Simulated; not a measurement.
The numbers below are computed, except where a source is named.
Ag VIII, 40 electrons, occupied as [Kr] 4d3.5 4f0.5 (fractional occupations, a model configuration). Level of theory: scalar-relativistic Kohn-Sham, SCAN, spin-polarised, spherical densities, finite nucleus; open shells are filled with parallel spins first (spin-orbit coupling, left out, can overturn this in heavy ions); meta-GGA in the generalised Kohn-Sham scheme; Fermi nuclear charge, rms radius 4.5454 fm (a radial shooting solver on a logarithmic mesh with Libxc functionals).

Unscreened Slater integrals over Kohn-Sham orbitals (eV). They are taken over the spin-up orbitals.

integral    value
F0(4f,4f)  16.526
F2(4f,4f)  8.2509
F4(4f,4f)  5.2679
F6(4f,4f)  3.8178
F0(4f,4d)  18.888
F2(4f,4d)  9.1096
F4(4f,4d)  5.8046
G1(4f,4d)  10.900
G3(4f,4d)  6.7400
G5(4f,4d)  4.7415
F0(4f,4p)  19.715
F2(4f,4p)  9.1232
G2(4f,4p)  7.7715
G4(4f,4p)  5.2620
F0(4f,4s)  20.066
G3(4f,4s)  5.9792
F0(4d,4d)  22.720
F2(4d,4d)  11.727
F4(4d,4d)  7.8524
F0(4d,4p)  24.165
F2(4d,4p)  12.462
G1(4d,4p)  15.817
G3(4d,4p)  9.8663
F0(4d,4s)  24.809
G2(4d,4s)  12.054
F0(4p,4p)  25.967
F2(4p,4p)  13.782
F0(4p,4s)  26.786
G1(4p,4s)  18.349
F0(4s,4s)  27.707

Derived for the open shells (J is the average intra-shell exchange parameter used in DFT+U). 4d: Racah B = F2/49 - 5 F4/441 = 0.1503 eV, C = 35 F4/441 = 0.6232 eV, C/B = 4.15, F4/F2 = 0.670, J = (F2 + F4)/14 = 1.399 eV. 4f: F4/F2 = 0.638, F6/F2 = 0.463, J = (286 F2 + 195 F4 + 250 F6)/6435 = 0.6747 eV.

The run behind this needed 0.19 s (wall time) on one thread (processor not recorded).
